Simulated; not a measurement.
Ta(NSiMe3)(CH2SiH3)3 (C6H24NSi4Ta), 36 atoms. Hardware: 4 threads of Arm Neoverse V1 on a shared host.

In the def2 sets Ta takes a core potential; there is no spin–orbit coupling. Correlated methods freeze 27 core orbitals; core or outer-core shells of Ta are correlated, in sets that lack core-valence functions.

Task: How many basis functions does each of these runs have, and roughly what does it cost? PBE0-D4/def2-SVP, charge 1 doublet at the geometry of the charge 0 singlet, energy; PBE0-D4/def2-SVP, charge 0 singlet, energy, from earlier orbitals; r2SCAN-D4/def2-SVP, charge 0 triplet, energy, from earlier orbitals; PBE-D4/def2-SVP, charge 0 triplet, energy, from earlier orbitals; r2SCAN-D4/def2-SVP, charge 0 singlet, relaxation, 25 steps; MP2/def2-SVP, charge 0 singlet, energy, from earlier orbitals; r2SCAN-D4/def2-SVP, charge 0 triplet, relaxation, 39 steps; PBE0-D4/def2-SVP, charge 0 triplet, energy with a search over starts; r2SCAN-D4/def2-SVP, charge -1 doublet at the geometry of the charge 0 singlet, energy, from earlier orbitals; r2SCAN-D4/def2-SVP, charge 1 doublet at the geometry of the charge 0 singlet, energy, from earlier orbitals; PBE-D4/def2-SVP, charge -1 doublet at the geometry of the charge 0 singlet, energy, from earlier orbitals; PBE-D4/def2-SVP, charge 1 doublet at the geometry of the charge 0 singlet, energy, from earlier orbitals.

Result: Other jobs shared the machine, so times can vary by a factor of up to 3.

```json
{"run": "PBE0-D4/def2-SVP, charge 0 singlet, energy, from earlier orbitals", "functions": "322", "fitting or Cholesky vectors": "3626", "wall time": "24 s", "peak host memory (GiB)": "2.1"}
{"run": "PBE-D4/def2-SVP, charge 0 triplet, energy, from earlier orbitals", "functions": "322", "fitting or Cholesky vectors": "3600", "wall time": "24 s", "peak host memory (GiB)": "0.97"}
{"run": "MP2/def2-SVP, charge 0 singlet, energy, from earlier orbitals", "functions": "322", "fitting or Cholesky vectors": "3245", "wall time": "24 s", "peak host memory (GiB)": "1.6"}
{"run": "PBE-D4/def2-SVP, charge -1 doublet at the geometry of the charge 0 singlet, energy, from earlier orbitals", "functions": "322", "fitting or Cholesky vectors": "3600", "wall time": "55 s", "peak host memory (GiB)": "2.2"}
{"run": "r2SCAN-D4/def2-SVP, charge 0 triplet, energy, from earlier orbitals", "functions": "322", "fitting or Cholesky vectors": "3600", "wall time": "56 s", "peak host memory (GiB)": "1.2"}
{"run": "PBE-D4/def2-SVP, charge 1 doublet at the geometry of the charge 0 singlet, energy, from earlier orbitals", "functions": "322", "fitting or Cholesky vectors": "3600", "wall time": "59 s", "peak host memory (GiB)": "2.2"}
{"run": "PBE0-D4/def2-SVP, charge 0 triplet, energy with a search over starts", "functions": "322", "fitting or Cholesky vectors": "3246", "wall time": "72 s", "peak host memory (GiB)": "2.2"}
{"run": "r2SCAN-D4/def2-SVP, charge -1 doublet at the geometry of the charge 0 singlet, energy, from earlier orbitals", "functions": "322", "fitting or Cholesky vectors": "3600", "wall time": "1.9 min", "peak host memory (GiB)": "2.5"}
{"run": "PBE0-D4/def2-SVP, charge 1 doublet at the geometry of the charge 0 singlet, energy", "functions": "322", "fitting or Cholesky vectors": "3245", "wall time": "1.9 min", "peak host memory (GiB)": "2.8"}
{"run": "r2SCAN-D4/def2-SVP, charge 1 doublet at the geometry of the charge 0 singlet, energy, from earlier orbitals", "functions": "322", "fitting or Cholesky vectors": "3600", "wall time": "2.2 min", "peak host memory (GiB)": "2.5"}
{"run": "r2SCAN-D4/def2-SVP, charge 0 singlet, relaxation, 25 steps", "functions": "322", "fitting or Cholesky vectors": "3600", "wall time": "6.2 min", "peak host memory (GiB)": "0.83"}
{"run": "r2SCAN-D4/def2-SVP, charge 0 triplet, relaxation, 39 steps", "functions": "322", "fitting or Cholesky vectors": "3600", "wall time": "20 min", "peak host memory (GiB)": "0.94"}
```
